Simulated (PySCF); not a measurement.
A TDDFT job was run through a driver script with this input:

```
{"job": {"kind": "uv", "xc": "CAM-B3LYP", "basis": "def2-SVPD", "ip": false, "nstates": 15}, "charge": 0, "multiplicity": 1}
Al     0.686045    -0.020926     0.476536
C      0.404642    -0.053419     2.405849
H     -0.661620    -0.002365     2.678806
H      0.913276     0.790432     2.901901
H      0.814339    -0.975295     2.852865
C      2.418829    -0.001557    -0.417844
H      2.332026    -0.124164    -1.509476
H      3.079709    -0.803075    -0.047151
H      2.945771     0.950965    -0.236507
O     -0.614354     1.086131    -0.440201
C     -1.167854     0.017200    -0.844069
C     -2.398750     0.040399    -1.680644
O     -0.633186    -1.073426    -0.473684
H     -2.439072     0.960701    -2.275218
H     -3.270478     0.025976    -1.007673
H     -2.443673    -0.851509    -2.317079
```

Theory: PySCF, TDDFT CAM-B3LYP/def2-SVPD, vertical, gas phase, core orbitals frozen in the response. Job line and output are in the format of a driver script around the code.

Problem. Give the output.

Solution. 
```
coarse grid: 13720 points
cycle   1  E = -550.1201227219  dE =  8.479e-01  |g| = 9.868e-01  |ddm| = 5.595e+00
cycle   2  E = -550.0142935479  dE =  1.058e-01  |g| = 1.299e+00  |ddm| = 4.147e+00
cycle   3  E = -550.3155835637  dE = -3.013e-01  |g| = 8.184e-02  |ddm| = 2.658e+00
cycle   4  E = -550.3170169864  dE = -1.433e-03  |g| = 3.494e-02  |ddm| = 1.678e-01
cycle   5  E = -550.3173192712  dE = -3.023e-04  |g| = 4.905e-03  |ddm| = 6.953e-02
cycle   6  E = -550.3173254967  dE = -6.225e-06  |g| = 1.713e-03  |ddm| = 1.304e-02
final grid: 127488 points
cycle   7  E = -550.4182138108  dE = -2.815e-05  |g| = 3.798e-03  |ddm| = 5.925e-02
cycle   8  E = -550.4182136331  dE =  1.777e-07  |g| = 4.065e-03  |ddm| = 1.156e-02
cycle   9  E = -550.4182172012  dE = -3.568e-06  |g| = 7.038e-04  |ddm| = 5.194e-03
cycle  10  E = -550.4182172853  dE = -8.414e-08  |g| = 1.997e-04  |ddm| = 1.096e-03
cycle  11  E = -550.4182172931  dE = -7.728e-09  |g| = 7.177e-05  |ddm| = 3.514e-04
cycle  12  E = -550.4182172940  dE = -9.225e-10  |g| = 1.699e-05  |ddm| = 1.288e-04
converged SCF energy = -550.4182172940

Static polarisability (au): isotropic 76.845, principal 67.921 75.238 87.377

Singlet excitations
state   eV       nm        f      main configurations
  1   6.6972    185.1   0.00003   H-2->L+1 0.47, H-2->L 0.46
  2   6.8810    180.2   0.06697   H->L 0.83, H->L+1 0.13
  3   6.9490    178.4   0.10519   H->L+1 0.79, H->L 0.08
  4   7.1050    174.5   0.00017   H-1->L 0.41, H-1->L+1 0.39
  5   7.2941    170.0   0.00010   H->L+3 0.93
  6   7.9012    156.9   0.06569   H->L+4 0.37, H-1->L+1 0.28, H-1->L 0.26
  7   7.9227    156.5   0.04446   H-3->L 0.44, H-3->L+1 0.39
  8   8.0707    153.6   0.02192   H->L+2 0.68, H->L+5 0.18
  9   8.6455    143.4   0.01431   H->L+4 0.56, H-1->L+1 0.18, H-1->L 0.18
 10   8.7013    142.5   0.06544   H-2->L+1 0.29, H-2->L 0.27, H-1->L+3 0.25
 11   8.7583    141.6   0.00001   H-3->L 0.36, H-3->L+1 0.33
 12   8.7964    140.9   0.00392   H->L+7 0.67
 13   8.8221    140.5   0.00790   H-1->L+3 0.56, H-3->L+1 0.13, H-2->L 0.10
 14   8.9745    138.2   0.00125   H->L+6 0.47, H->L+9 0.37
 15   8.9966    137.8   0.00202   H-1->L+2 0.60, H->L+8 0.11, H-1->L+5 0.09

Triplet excitations (Tamm-Dancoff, eV): 5.9644 6.3354 6.6192 6.6761
```

One conformer (not necessarily the lowest) at the PBE0-D3(BJ)/def2-SVP geometry, without solvent, vibrations or thermal averaging.

The species is `CC1[O][Al]([CH3])([CH3])<-[O]=1` (AlMe2(OAc)).

The SCF starts on a coarse grid; the energy jumps when the final grid takes over, and dE counts afresh there. H and L stand for HOMO and LUMO.

On Intel Xeon Platinum 8488C, one thread (shared host), this took 56 s (with the writing of density and orbital grids) and 1.0 GiB of memory at its peak.
